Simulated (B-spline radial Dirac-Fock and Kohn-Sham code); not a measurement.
Form factor and incoherent scattering function of Am⁹⁺

System: americium as Am⁹⁺, configuration 1s2 2s2 2p6 3s2 3p6 3d10 4s2 4p6 4d10 4f14 5s2 5p6 5d10 5f3 6s2 6p3.

The computed values come from a radial atomic solver: Dirac-Fock orbitals of the configuration average with a finite nucleus. f₀ is the Fourier transform of the spherical electron density, S the Waller-Hartree incoherent function, and s = sin θ/λ.

| s (Å⁻¹) | f₀ | S |
| --- | --- | --- |
| 0 | 86.000 | 0.000 |
| 0.05 | 85.441 | 0.549 |
| 0.1 | 83.824 | 2.066 |
| 0.15 | 81.319 | 4.230 |
| 0.2 | 78.165 | 6.685 |
| 0.25 | 74.622 | 9.166 |
| 0.3 | 70.925 | 11.539 |
| 0.35 | 67.258 | 13.766 |
| 0.4 | 63.744 | 15.858 |
| 0.45 | 60.449 | 17.840 |
| 0.5 | 57.396 | 19.739 |
| 0.6 | 51.986 | 23.356 |
| 0.7 | 47.376 | 26.781 |
| 0.8 | 43.406 | 30.013 |
| 0.9 | 39.956 | 33.041 |
| 1 | 36.930 | 35.855 |
| 1.1 | 34.241 | 38.434 |
| 1.2 | 31.819 | 40.760 |
| 1.4 | 27.578 | 44.714 |
| 1.6 | 23.989 | 47.999 |
| 1.8 | 21.013 | 50.900 |
| 2 | 18.640 | 53.558 |
| 2.5 | 14.865 | 59.422 |
| 3 | 12.739 | 64.182 |
| 3.5 | 11.014 | 67.794 |
| 4 | 9.380 | 70.494 |
| 5 | 6.800 | 74.296 |
| 6 | 5.387 | 76.931 |

f₀ starts at the number of electrons, 86, and has fallen to half at s ≈ 0.81 Å⁻¹. The sum of ⟨r²⟩ over the electrons is 30.65 bohr².
